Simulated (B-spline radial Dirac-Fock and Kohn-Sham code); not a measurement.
**Internal conversion coefficients of Lr at 23.6 keV**

Z = 103 (lawrencium), transition energy 23.6 keV. These are calculated numbers from a radial atomic solver; the model is a Dirac-Hartree-Slater potential of the neutral atom with a Latter tail (no hole, which puts coefficients of high multipoles low close above an edge), finite nucleus with surface currents. The K shell is not open to conversion at this energy. Subshells that would emit electrons below 1 keV are left out.

| subshell | electron energy (keV) | E3 | E5 | M1 | M2 | M4 |
| --- | --- | --- | --- | --- | --- | --- |
| L3 | 1.21 | 846000 | 1.64e+07 | 2.56 | 40200 | 1.23e+09 |
| M1 | 15.69 | 5740 | 2.45e+06 | 166 | 21100 | 2.62e+07 |
| M2 | 16.11 | 492000 | 5.89e+08 | 26.4 | 1120 | 686000 |
| M3 | 17.75 | 357000 | 3.37e+08 | 0.693 | 12500 | 8.31e+08 |
| M4 | 18.41 | 68000 | 6.44e+09 | 0.111 | 264 | 7.77e+06 |
| M5 | 18.72 | 131000 | 6.19e+09 | 0.0525 | 7.61 | 2.80e+08 |
| N1 | 21.44 | 2540 | 2.69e+06 | 47.6 | 6380 | 1.23e+07 |
| N2 | 21.64 | 163000 | 3.52e+08 | 7.59 | 366 | 406000 |
| N3 | 22.10 | 112000 | 1.57e+08 | 0.197 | 3680 | 2.86e+08 |
| N4 | 22.41 | 22800 | 2.70e+09 | 0.0343 | 89.5 | 3.26e+06 |
| N5 | 22.49 | 44500 | 2.53e+09 | 0.0159 | 2.51 | 1.00e+08 |
| N6 | 22.91 | 105 | 1.50e+08 | 0.00104 | 0.0932 | 233000 |
| N7 | 22.93 | 45.1 | 2.17e+08 | 0.000771 | 0.0328 | 235000 |
| total |  | 2.35e+06 | 2.13e+10 | 270 | 89200 | 2.90e+09 |

Question: For a pure M4 transition, what fraction of decays emits a photon?

Answer: 1/(1 + α) = 3.45e-10 with the total α = 2.90e+09; the total includes the outer subshells that are not listed.
